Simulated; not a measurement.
Reactions of C7H8S, SMILES `CSc1ccccc1`.

Isolated molecules relaxed with PBE0-D4/def2-TZVP; ΔE leaves out vibrations. CCSD(T)/CBS is the MP2 limit (def2-TZVPP, def2-QZVPP) plus CCSD(T) − MP2 in def2-TZVPP, frozen cores. This one scheme is used for every species. DFT in def2-TZVPP. For Se outer-core shells are correlated without core-valence functions, which leaves a few kJ/mol of doubt a bond. Scalar relativity is left out up to krypton. One conformer a species, not always the lowest.

```
                                                           reaction  ωB97M-V (kJ/mol)  CCSD(T)/CBS(def2) (kJ/mol)
                        `CSc1ccccc1` + CH₃OH → `COc1ccccc1` + CH₃SH                10                          19
`CSc1ccccc1` + `C=C[Si](N)(O)Cl` → `C=C[Si](N)(Cl)OC` + `Sc1ccccc1`                49                          52
                `CSc1ccccc1` + `NC=[Se]` → `CNC=[Se]` + `Sc1ccccc1`                13                          12
                           `CSc1ccccc1` + H–F → `Fc1ccccc1` + CH₃SH                28                          47
```

Largest T1 diagnostic: 0.017, for `NC=[Se]`.

Wall-clock times of runs on species here: PBE0-D4/def2-TZVP vibrational analysis (7 runs), 1.2 s to 4.7 min each. They ran on 2 to 4 threads of various AMD EPYC, Arm Neoverse and Intel Xeon processors (where recorded), plus one NVIDIA H100 GPU for 2 of the runs. Some shared hosts and GPUs; development build.
